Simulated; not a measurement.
Species: Ra58+. Configuration: [Ar] 3d10 4s2. Calculated with a radial shooting solver on a logarithmic mesh with Libxc functionals: Dirac Kohn-Sham, PBE, spin-unpolarised, spherical densities, finite nucleus; Fermi nuclear charge, rms radius 5.7211 fm.

Radial electron density D(r) = 4 pi r^2 rho(r):

```
   r/bohr * D(r) (the largest magnitude, 164, reaches the edge; | marks zero)
 0.001463 |         *
  0.00165 |           *
 0.001845 |            *
 0.002081 |               *
 0.002346 |                 *
 0.002624 |                   *
 0.002958 |                      *
 0.003336 |                         *
 0.003761 |                            *
 0.004207 |                              *
 0.004743 |                                 *
 0.005348 |                                    *
 0.006029 |                                       *
 0.006744 |                                         *
 0.007604 |                                          *
 0.008573 |                                           *
 0.009666 |                                            *
  0.01081 |                                           *
  0.01219 |                                          *
  0.01374 |                                         *
  0.01537 |                                       *
  0.01733 |                                      *
  0.01954 |                                     *
  0.02204 |                                      *
  0.02465 |                                        *
  0.02779 |                                           *
  0.03133 |                                              *
  0.03533 |                                                  *
  0.03951 |                                                     *
  0.04455 |                                                      *
  0.05023 |                                                     *
  0.05618 |                                                  *
  0.06335 |                                              *
  0.07142 |                                          *
  0.08053 |                                        *
  0.09007 |                                        *
   0.1016 |                                           *
   0.1145 |                                              *
   0.1291 |                                               *
   0.1444 |                                            *
   0.1628 |                                      *
   0.1836 |                             *
    0.207 |                    *
   0.2315 |             *
    0.261 |        *
   0.2943 |     *
   0.3292 |   *
   0.3712 |  *
   0.4185 |*
   0.4718 |*
   0.5278 *
    0.595 *
   0.6709 *
   0.7564 *
   0.8461 *
```

D(r) has 3 maxima, at r = 0.00944, 0.0446, 0.126 bohr, and minima at 0.0195, 0.0831 bohr, inside which lie 2.07, 11.05 electrons.

Time and hardware: the run behind this took 0.1 s of wall time on one thread (processor not recorded).
